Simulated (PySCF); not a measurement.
**Spinor energies of Bh⁷⁺ (bohrium, charge +7)**

Start: [Rn] 5f14. Calculated with PySCF 2.14 in dyall-v2z with one added diffuse shell each of s, p, d, f type (27s24p17d13f, 275 functions): generalised Hartree-Fock with the X2C-1e Hamiltonian and a Gaussian nucleus; spin-orbit coupling (SO) screened by Boettger's factors.

```csv
spinor shell,electrons,"ε, screened SO (eV)",weight of nominal j (screened SO),"rms radius, screened SO (bohr)"
1s1/2,2,-169987.7,1.000,0.0118
2s1/2,2,-34078.6,1.000,0.0483
2p1/2,2,-33041.0,1.000,0.0397
2p3/2,4,-24674.5,1.000,0.0515
3s1/2,2,-9175.1,1.000,0.124
3p1/2,2,-8694.0,1.000,0.117
3p3/2,4,-6674.7,1.000,0.140
3d3/2,4,-5949.5,1.000,0.121
3d5/2,6,-5581.2,1.000,0.126
4s1/2,2,-2662.6,1.000,0.265
4p1/2,2,-2433.2,1.000,0.262
4p3/2,4,-1862.4,1.000,0.304
4d3/2,4,-1508.9,1.000,0.298
4d5/2,6,-1409.8,1.000,0.309
4f5/2,6,-942.46,1.000,0.289
4f7/2,8,-914.34,1.000,0.294
5s1/2,2,-738.72,1.000,0.530
5p1/2,2,-637.93,1.000,0.544
5p3/2,4,-482.64,1.000,0.629
5d3/2,4,-334.67,1.000,0.679
5d5/2,6,-310.98,1.000,0.706
6s1/2,2,-198.16,1.000,1.11
6p1/2,2,-161.05,1.000,1.19
5f5/2,6,-137.15,1.000,0.868
5f7/2,8,-132.66,1.000,0.889
6p3/2,4,-128.39,1.000,1.40
```

```json
{"quantity": "E (hartree)", "screened SO": "-41727.87430"}
{"quantity": "M_J", "screened SO": "0"}
{"quantity": "⟨J²⟩", "screened SO": "0.000"}
{"quantity": "⟨L²⟩", "screened SO": "0.840"}
{"quantity": "⟨S²⟩", "screened SO": "0.840"}
```

Breit and QED terms are absent; they matter most for the inner s and p1/2 levels.

Densities and radii are taken from the X2C orbitals without a picture-change correction, which distorts them close to the nucleus.

The PySCF run behind this took 27 s (wall time) on 8 threads of Intel Xeon 6975P-C. The host was shared with other jobs. Work shared with other runs, such as the integrals, isn't counted.
